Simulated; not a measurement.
Values are calculated unless marked as measured or tabulated.
Effect of the nuclear size on the seaborgium ion Sg2+, [Rn] 5f14 6d3 7s1. Level of theory: Dirac Kohn-Sham, BLYP, spin-unpolarised, spherical densities, finite nucleus; open shells fill j = l - 1/2 first; Fermi nuclear charge, rms radius 5.97 fm (a radial shooting solver on a logarithmic mesh with Libxc functionals). The rms radius is varied about that value; shifts are against it.

rms radius (fm)  total energy shift (eV)  density at nucleus (e/bohr^3)  1s1/2 shift (meV)  2s1/2 shift (meV)  6s1/2 shift (meV)  6p1/2 shift (meV)  7s1/2 shift (meV)  6d3/2 shift (meV)  7p1/2 (empty) shift (meV)
4.9582                              -462                      2.382e+07            -169000             -33600               -139              -11.9              -17.7               4.81                     -0.334
5.5728                              -182                      2.169e+07             -66900             -13200              -55.0              -4.74              -7.00               1.90                     -0.134
5.9666                                 0                      2.053e+07              0.000              0.000              0.000              0.000              0.000              0.000                      0.000
6.3723                               191                      1.947e+07              69900              13800               57.4               4.97               7.30              -1.99                      0.143
6.9988                               490                      1.806e+07             180000              35500                147               12.8               18.7              -5.10                      0.374

Slopes of the eigenvalues against <r^2> in GHz/fm^2, as finite differences over the two radii next to the reference (eigenvalue slopes, not the field-shift constants of lines): 1s1/2 3460000, 2s1/2 685000, 6s1/2 2840, 6p1/2 246, 7s1/2 362, 6d3/2 -98.4, 7p1/2 (empty) 7.02.

Cost: 5 timed runs behind this took 0.24 to 0.25 s of wall time each (median 0.24 s), on one thread (processor not recorded).
